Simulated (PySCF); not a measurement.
Compound: C₂H₈SSi.
SMILES: `C[SiH2]SC`

A PySCF run (density fitting, gas phase, GFN2-xTB geometry) gave HOMO -5.27 eV, LUMO -0.37 eV, dipole 1.19 D and E = -768.639 Eh.

Task: Which of these levels was it?
A. BLYP/pcSseg-1
B. PBE0/pcSseg-1
C. PBE0/def2-SVPD
D. wB97X/cc-pVTZ
E. BP86/aug-cc-pVDZ

Result: A. It is BLYP/pcSseg-1. All candidates on this geometry:

| level and settings | kind | basis functions | SCF cycles | E (Eh) | HOMO (eV) | LUMO (eV) | dipole (D) |
| --- | --- | --- | --- | --- | --- | --- | --- |
| BP86/aug-cc-pVDZ, energy threshold 1e-07 Eh | GGA | 172 | 8 | -768.8082 | -5.55 | -0.84 | 1.08 |
| BLYP/pcSseg-1, energy threshold 1e-11 Eh | GGA | 122 | 12 | -768.6391 | -5.27 | -0.37 | 1.19 |
| PBE0/def2-SVPD | global hybrid | 155 | 12 | -768.1119 | -6.68 | 0.08 | 1.18 |
| PBE0/pcSseg-1 | global hybrid | 122 | 12 | -768.3356 | -6.68 | 0.35 | 1.37 |
| wB97X/cc-pVTZ | range-separated hybrid | 240 | 12 | -768.7719 | -9.01 | 2.31 | 1.17 |

The nearest other candidate, by the summed differences of HOMO and LUMO, is BP86/aug-cc-pVDZ: its HOMO differs by -0.28 eV and its LUMO by -0.47 eV. Cycle counts include a coarse-grid stage where the run had one.

The values belong to the conformer `[CH3:1][SiH2:2][S:3][CH3:4]`: C1–Si2–S3–C4 180°.

Wall-clock times with 12 atoms in the input: PBE0/pcSseg-1 NMR shielding, 9.1 s; TDDFT PBE0/def2-SVPD, 12 s; BLYP/pcSseg-1 NMR shielding, 12 s; BP86/aug-cc-pVDZ indirect spin-spin coupling, 17 s; wB97X/cc-pVTZ NMR shielding, 33 s. They ran on one thread of Arm Neoverse V2. The times give a sense of scale, and aren't a controlled comparison. The hosts were shared with other jobs.
